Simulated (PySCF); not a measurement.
Isomers of C2H2N2. Isolated molecules, 0 K electronic values unless said otherwise. Strings in code marks are SMILES.

Quantity: electronic energy of isomers of C2H2N2 relative to `C=NC#N`, in kJ/mol.

Level 1: B3LYP-D3(BJ)/def2-TZVP (PySCF)
Level 2: PBE-D3(BJ)/def2-TZVP // B3LYP-D3(BJ)/def2-TZVP (PySCF)
Level 3: B3LYP/3-21G // B3LYP-D3(BJ)/def2-TZVP (PySCF)
Level 4: HF/STO-3G // B3LYP-D3(BJ)/def2-TZVP (PySCF)

```json
[
 {"species": "`[H]/N=c1\\cn1`", "level 2": "124.7", "level 3": "235.5", "level 4": "207.8"},
 {"species": "`N=C=C=N`", "level 2": "109.7", "level 3": "137.5", "level 4": "249.5"}
]
```

What does level 1 give for each?


- `[H]/N=c1\cn1`: 146.2
- `N=C=C=N`: 128.5
